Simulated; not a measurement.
A set of 12 reactions (atomization), with CCSD(T)/CBS values in kJ/mol:

| reaction | ΔE |
| --- | --- |
| `[GeH2]1[GeH2][GeH2]1` → 3 Ge• + 6 H• | 2269.1 |
| `CC#CBO` → B• + 3 C• + 5 H• + O• | 4334.3 |
| `O[SiH][O][GeH2][OH]`• → Ge• + 5 H• + 3 O• + Si• | 3487.2 |
| `C[CH]1[S][GaH]1` → 2 C• + Ga• + 5 H• + S• | 3055.5 |
| `CC1(O)[SiH2][Se]1` → 2 C• + 6 H• + O• + Se• + Si• | 3931.6 |
| `CO[SiH]1OC1=N` → 2 C• + 5 H• + N• + 2 O• + Si• | 4389.6 |
| `O[SiH2]/C(O)=C\Cl` → 2 C• + Cl• + 5 H• + 2 O• + Si• | 4167.8 |
| `[SiH3]O[Si]Br` → Br• + 3 H• + O• + 2 Si• | 2341.8 |
| `O=CCC(F)(F)F` → 3 C• + 3 F• + 3 H• + O• | 4240.2 |
| `O=P` → H• + O• + P• | 887.9 |
| `N#[C][Ge]([F])[F]`• → C• + 2 F• + Ge• + N• | 2030.2 |
| `[CH3][Sn]([CH3])([Cl])[Cl]` → 2 C• + 2 Cl• + 6 H• + Sn• | 3788.2 |

Computed with an electronic-structure code on PBE0-D4/def2-TZVP structures; ΔE is electronic, products minus reactants. CBS: MP2 limit from def2 TZ/QZ plus the TZ coupled-cluster correction, frozen cores. Small cases extrapolate CCSD(T) itself. Functionals use def2-TZVPP. Open shells (•) are unrestricted, without spin–orbit coupling. Spin–orbit coupling would lower the free atoms: a little for B, C, Cl, F, O, S, Si; clearly for Br, Ga, Ge, Se; strongly for Sn. Elements past krypton have def2 core potentials. Bonds to Br, Ga, Ge, Se, Sn are less sure, by a few kJ/mol each and by 10 to 20 or more in all where they break to atoms, as the def2 sets lack core-valence functions. Scalar relativity is left out up to krypton. Each species was taken in one conformer, which may not be the lowest.

(1) Give the mean, mean absolute and largest difference (level minus CCSD(T)/CBS, kJ/mol) for: r2SCAN-D4, PBE0-D4, ωB97X-V, B2PLYP, PBE, r2SCAN, PBE0, SCS-MP2/def2-TZVPP, CCSD/def2-TZVPP, CCSD(T)/def2-TZVPP, SCS-MP2/def2-QZVPP, HF/CBS(def2), MP2/CBS(def2), CCSD/CBS(def2). (An estimate is asked.)

The largest T1 diagnostic in the set is 0.020, for `O=P` (customary mark 0.02).

CCSD(T)/CBS is a level of theory with its own doubt, and the functionals carry their triple-zeta basis error, so these figures describe this set and don't rank the functionals.

Results:

(1) The calculation gave: 
```json
{"level": "r2SCAN-D4", "mean": "7.8", "mean absolute": "17.5", "largest": "37.5"}
{"level": "PBE0-D4", "mean": "-11.4", "mean absolute": "28.6", "largest": "-81.5"}
{"level": "ωB97X-V", "mean": "4.1", "mean absolute": "8.3", "largest": "21.3"}
{"level": "B2PLYP", "mean": "-46.0", "mean absolute": "46.0", "largest": "-83.9"}
{"level": "PBE", "mean": "50.3", "mean absolute": "72.8", "largest": "175.5"}
{"level": "r2SCAN", "mean": "3.1", "mean absolute": "16.5", "largest": "33.9"}
{"level": "PBE0", "mean": "-28.1", "mean absolute": "37.4", "largest": "-101.6"}
{"level": "SCS-MP2/def2-TZVPP", "mean": "-46.7", "mean absolute": "49.7", "largest": "-92.9"}
{"level": "CCSD/def2-TZVPP", "mean": "-154.1", "mean absolute": "154.1", "largest": "-233.8"}
{"level": "CCSD(T)/def2-TZVPP", "mean": "-92.3", "mean absolute": "92.3", "largest": "-140.4"}
{"level": "SCS-MP2/def2-QZVPP", "mean": "14.8", "mean absolute": "26.4", "largest": "59.7"}
{"level": "HF/CBS(def2)", "mean": "-970.9", "mean absolute": "970.9", "largest": "-1425.6"}
{"level": "MP2/CBS(def2)", "mean": "77.4", "mean absolute": "84.8", "largest": "164.2"}
{"level": "CCSD/CBS(def2)", "mean": "-62.0", "mean absolute": "62.0", "largest": "-93.4"}
```

Wall times of runs on species here (3 to 11 atoms): PBE0-D4/def2-TZVPP single point (12 runs), 0.76 to 10 s each on 2 to 4 threads, plus one NVIDIA H100 GPU for one of the runs; r2SCAN-D4/def2-TZVPP single point (12 runs), 1.1 to 14 s each on 2 to 4 threads, plus one NVIDIA H100 GPU for one of the runs; wB97X-V/def2-TZVPP single point (12 runs), 1.4 to 22 s each on 2 to 4 threads, plus one NVIDIA H100 GPU for one of the runs; MP2/def2-QZVPP single point (11 runs), 5.5 to 49 s each on 2 to 4 threads, plus one NVIDIA H100 GPU for 2 of the runs; CCSD(T)/def2-TZVPP single point (12 runs), 1.5 s to 5.8 min each on 2 to 4 threads, plus one NVIDIA H100 GPU for 3 of the runs; PBE0-D4/def2-TZVP vibrational analysis (8 runs), 6 s to 4.5 min each on 2 to 4 threads, plus one NVIDIA H100 GPU for one of the runs. They ran on various AMD EPYC, Arm Neoverse and Intel Xeon processors (where recorded). Some hosts and some GPUs were shared, and the program was a development build.
